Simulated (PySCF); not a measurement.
C8H13FN2.
Geometry (PBE0-D3(BJ)/def2-SVP, Å), atoms numbered from 1 in this order:
```xyz
24
C8H13FN2 angstrom
C      2.4074    2.2785    0.4172
N      3.0356    1.2091    0.6588
C      2.4365   -0.0564    0.3426
C      2.8103   -1.1269    1.3402
C      1.1934   -0.1677   -0.4561
C     -0.1430   -0.1906   -0.5763
N     -1.0740    0.0330    0.3959
C     -0.6471    0.4289    1.7099
C     -2.4283    0.3453    0.0265
C      2.4431   -0.4469   -1.1334
F      2.7760   -1.7262   -1.4717
H      2.8903    3.2414    0.6359
H      1.3877    2.3001   -0.0155
H      3.9055   -1.1786    1.4342
H      2.3983   -0.8904    2.3339
H      2.4288   -2.1059    1.0231
H     -0.5721   -0.4435   -1.5530
H     -1.4489    0.2273    2.4355
H     -0.3887    1.5043    1.7700
H      0.2398   -0.1475    2.0042
H     -2.6106    1.4356   -0.0552
H     -3.1324   -0.0581    0.7719
H     -2.6657   -0.1103   -0.9450
H      2.8861    0.2692   -1.8394
```

The calculation used PBE0-D3(BJ)/def2-SVP geometry optimisation, gas phase in PySCF.

Masses are those of the commonest isotopes; rigid-rotor values at the optimised geometry. The values belong to one conformer with, in the numbering `[CH2:1]=[N:2][C@@:3]1([CH3:4])/[C:5](=[CH:6]\[N:7]([CH3:8])[CH3:9])[C@@H:10]1[F:11]`, C1–N2–C3–C4 -145°.

Give the principal moments of inertia and the rotational constants in MHz.

Ia = 333.60, Ib = 669.38, Ic = 796.03 u·Å²; 505379 MHz·u·Å²/I gives A = 1515, B = 755.0, C = 634.9 MHz.

What kind of rotor is it?

An asymmetric top; Ray's κ = -0.727.

What does the inertial defect say?

Not planar: Δ = Ic − Ia − Ib = -206.95 u·Å². For a rigid frame Δ = −2 Σ m c², so Σ m c² = 103.48 u·Å² lies off the ab plane: 29.23 from hydrogen and 74.25 from heavier atoms. The atom farthest from that plane is 2.34 Å away.

Give the other two planar moments, Paa and Pbb, and the rms extents of the mass along the axes.

Paa = Σ m a² = (Ib + Ic − Ia)/2 = 565.91 and Pbb = Σ m b² = (Ia + Ic − Ib)/2 = 230.12 u·Å². With the mass M = 156.11 u, the rms extents √(P/M) along a, b and c are 1.90, 1.21, 0.81 Å.

Where do the levels up to J = 4 lie, in MHz?

Above 0(0,0):
J = 1: 1(0,1) 1390, 1(1,1) 2150, 1(1,0) 2270
J = 2: 2(0,2) 4156, 2(1,2) 4809, 2(1,1) 5170, 2(2,1) 7450, 2(2,0) 7463
J = 3: 3(0,3) 8275, 3(1,3) 8791, 3(1,2) 9511, 3(2,2) 11619, 3(2,1) 11684, 3(3,1) 15727, 3(3,0) 15728
J = 4: 4(0,4) 13711, 4(1,4) 14087, 4(1,3) 15281, 4(2,3) 17168, 4(2,2) 17356, 4(3,2) 21310, 4(3,1) 21317, 4(4,1) 27029, 4(4,0) 27029

Which lines would a microwave search look for?

The dipole components are |μa| = 4.33 D, |μb| = 0.77 D, |μc| = 0.68 D. Intensities carry the squares of the components, which stand as 1.00 : 0.03 : 0.03 (a : b : c). Some lines, for components of 0.1 D or more:

```
type  branch         J(Ka,Kc)   MHz  lower level (cm⁻¹)
   a       Q  2(1,1) ← 2(1,2)   360               0.160
   b       Q  3(1,2) ← 3(0,3)  1236               0.276
   a       R  1(0,1) ← 0(0,0)  1390               0.000
   b       R  2(0,2) ← 1(1,1)  2007               0.072
   c       Q  3(2,2) ← 3(1,2)  2108               0.317
   b       Q  3(2,1) ← 3(1,2)  2173               0.317
   c       R  1(1,0) ← 0(0,0)  2270               0.000
   b       R  3(0,3) ← 2(1,2)  3465               0.160
   c       R  2(1,1) ← 1(0,1)  3780               0.046
   b       Q  3(3,1) ← 3(2,2)  4108               0.388
   b       R  3(1,3) ← 2(0,2)  4635               0.139
   b       R  2(2,0) ← 1(1,1)  5313               0.072
   c       R  3(1,2) ← 2(0,2)  5354               0.139
   c       R  3(2,1) ← 2(1,1)  6514               0.172
   b       R  3(3,0) ← 2(2,1)  8278               0.248
```

Estimate the classical rotational partition function at 10 K, 25 K and 200 K.

Point group C1, symmetry number σ = 1; q = (√π/σ)·√((kT/h)³/(ABC)), k/h = 20836.6 MHz/K: 6260 at 10 K, 24700 at 25 K, 560000 at 200 K.

No PBE0-D3(BJ)/def2-SVP frequencies stand behind this structure, so it isn't proved a minimum. Constants of a rigid frame at the computed geometry: no zero-point averaging, no centrifugal distortion. A rigid rotor knows nothing of internal rotation, which can split or shift real lines. Quadrupole hyperfine structure (14N) is left out.

Cost: about 6 min of CPU time on one thread; the machine was shared, so the figure is rough. This is the geometry optimisation.
